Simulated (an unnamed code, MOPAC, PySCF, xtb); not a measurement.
Constitutional and geometric isomers with formula C2H10Si2. All species are isolated molecules in the gas phase. One relaxed conformer stands for each flexible species; it need not be the lowest. Strings in code marks are SMILES.

Quantity: electronic energy of isomers of C2H10Si2 relative to `C[SiH](C)[SiH3]`, in eV. Semi-empirical values (MOPAC) are differences of heats of formation.

Level 1: frozen-core CCSD(T)/6-31g // PBE0-D3(BJ)/def2-TZVP (unnamed code)
Level 2: PBE-D3(BJ)/def2-TZVP // PBE0-D3(BJ)/def2-TZVP (PySCF)
Level 3: GFN2-xTB (xtb)
Level 4: PM7 // PBE0-D3(BJ)/def2-TZVP (MOPAC)

```tsv
species	level 1	level 2	level 3	level 4
`C[SiH2]C[SiH3]` (C–Si–C–Si torsion 61°)	0.284	0.086	-0.276	-0.142
`[SiH3]CC[SiH3]` (Si–C–C–Si torsion 180°)	0.83	0.74	-0.415	0.61
`C[SiH2][SiH2]C` (C–Si–Si–C torsion 180°)	0.047	0.027	-0.005	-0.079
```
